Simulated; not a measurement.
Values are calculated unless marked as measured or tabulated.
Species: the lawrencium ion Lr3+. Configuration: [Rn] 5f14 (the NIST ground configuration). Level of theory: Dirac Kohn-Sham, LDA (Slater exchange, Perdew-Wang correlation), spin-unpolarised, spherical densities, point nucleus (a radial shooting solver on a logarithmic mesh with Libxc functionals).

X-ray form factor f0, the Fourier transform of the density (f0(0) = 100):

sin(theta)/lambda (1/angstrom)  f0 (electrons)
0.05                                    99.153
0.1                                     96.736
0.15                                    93.083
0.2                                     88.633
0.25                                    83.816
0.3                                     78.977
0.4                                     70.048
0.5                                     62.579
0.6                                     56.479
0.8                                     47.246
1                                       40.574
1.25                                    34.306
1.5                                     29.295
2                                       21.533

The run behind this took 0.17 s on one thread (processor not recorded).
